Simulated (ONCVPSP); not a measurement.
## actinium: variants of one ONCV potential

Base potential:

```json
{
  "Element": "Ac",
  "Generator": "ONCVPSP 4.0.1",
  "Type": "optimised norm-conserving Vanderbilt (ONCV)",
  "Functional": "revPBE",
  "Relativity": "scalar-relativistic",
  "Frozen core": "[Xe] 4f14 5d10",
  "Valence charge": "11",
  "Reference configuration": "6s2 6p6 6d1 7s2",
  "Partial waves": "6s+7s: rc 2.20 bohr, ncon 4, nbas 8, qcut 4.3 1/bohr, 2 projectors; 6p: rc 2.45 bohr, ncon 4, nbas 7, qcut 5.7 1/bohr, 3 projectors, debl 1.3 Ha; 6d: rc 3.05 bohr, ncon 4, nbas 7, qcut 3.6 1/bohr, 2 projectors, debl 3.1 Ha; f scattering state at 0.47 Ha: rc 2.85 bohr, ncon 4, nbas 9, qcut 3.6 1/bohr, 2 projectors, debl 1.6 Ha",
  "Local potential": "polynomial inside 1.60 bohr (lpopt 5, dvloc0 1 Ha)",
  "Core correction": "polynomial model core, fcfact 0.2"
}
```

In the f channel the program set the typed energies aside and used 0.002, 1.602 Ha.

All-electron outer shells of the reference configuration (revPBE, scalar-relativistic, ld1.x):

| shell | level (eV) | outermost node (bohr) | outermost maximum (bohr) |
| --- | --- | --- | --- |
| 5d | -80.12 | 0.45 | 0.86 |
| 6s | -40.56 | 0.84 | 1.47 |
| 6p | -20.11 | 0.95 | 1.75 |
| 7s | -3.90 | 1.90 | 3.76 |
| 6d | -2.22 | 1.17 | 2.65 |

Cutoffs, loose and tight: the cutoffs (Ha) at which the residual kinetic energy of the hardest occupied pseudo-wave falls to 1 and 0.1 mHa per electron. They do not see the model core or the augmentation charge, which bear on the density cutoff. Test errors are all-electron minus pseudo excitation energies from the reference, over the configurations 6s2 6p6 6d1 7s1; 6s2 6p6 6d1 7s0; 6s2 6p6 6d0 7s0; 6s2 6p6 6d1.5 7s1.5. A dash means not determined; rows that change the core or the reference have their own tests. The largest error is taken over the tests solved by every variant that gives reliable tests at all: 6s2 6p6 6d1 7s0; 6s2 6p6 6d1 7s1; 6s2 6p6 6d1.5 7s1.5.

For the base: The cutoffs count occupied waves only; projector 2 of the f channel, the hardest unoccupied one, needs 53 Ha at the loose tolerance.

```csv
change,outcome,"cutoff, loose","cutoff, tight",bound ghosts,GHOST(+) flags above zero,largest test error (meV)
base,"generated, projector energies reset by the program",10 Ha,26 Ha,none,"s, p, d",-10
"core correction Teter function, parameters optimised by the program","generated, projector energies reset by the program",10 Ha,26 Ha,none,"s, p, d",-8.8
p: rc 3.26,"generated, projector energies reset by the program",8.7 Ha,26 Ha,none,"s, p, d",-8.1
s: qcut 3.6; p: qcut 4.7; d: qcut 3; f: qcut 3,"generated, projector energies reset by the program",19 Ha,36 Ha,none,"s, p, d",-13
d: qcut 2.8,"generated, projector energies reset by the program",10 Ha,26 Ha,none,"s, p, d",-10
"f: rc 2.2, qcut 4.7","generated, projector energies reset by the program",10 Ha,26 Ha,none,"s, p, d",-10
"functional LDA (Perdew-Zunger); f: rc 2.2, qcut 4.7","generated, projector energies reset by the program",10 Ha,28 Ha,none,"s, p, d",-9.0
"local potential polynomial inside 1.60 bohr (lpopt 5, dvloc0 0.5 Ha)","generated, projector energies reset by the program",10 Ha,26 Ha,none,"s, p, d",-10
```

Cost: 8 timed runs behind this took 4.8 to 8.7 s of wall time each (median 5.7 s), on one thread (processor not recorded).
